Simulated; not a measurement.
One start relaxed at several levels (unnamed code in def2-TZVP; the program runs unrestricted): CuCl2, multiplicity 2.

```xyz
3

Cu     0.0091    -0.0011    -0.0179
Cl     1.4355     0.3785    -1.3608
Cl    -1.4445    -0.3774     1.3787
```
Charge 0, spin multiplicity 2.

Bonds are judged by distance (1.2 times the sum of covalent radii, 1.32 for bridging hydrogen, 1.5 where pieces are held stiffly; atoms across a flat four-ring of two O, N, S or halogen bridges, and doubly bridged s-block atoms, are not joined).

The multiplicity alone is fixed; the levels may sit in different spatial states.

```csv
level,first stationary point,lowering from it (kcal/mol),final structure,point group,Cl–Cu bonds (Å),lowest mode (cm⁻¹),"rough cost (core-s, shared machine)"
PBE,minimum,0.0,"same bonds, linear",D∞h,2.075,69,300
r2SCAN,minimum,0.0,"same bonds, linear",D∞h,2.059,72,1000
B3LYP (VWN5),minimum,0.0,"same bonds, linear",D∞h,2.082,55,700
PBE0,minimum,0.0,"same bonds, linear",D∞h,2.062,59,400
```

No other multiplicity that converged ends lower. This linear structure has bending modes that are not degenerate, as happens for one component of a Π or Δ state; one real determinant describes such a state only in part.
PBE, r2SCAN, B3LYP (VWN5): At the end point <S²> = 0.75.
PBE0: At the end point <S²> = 0.76.
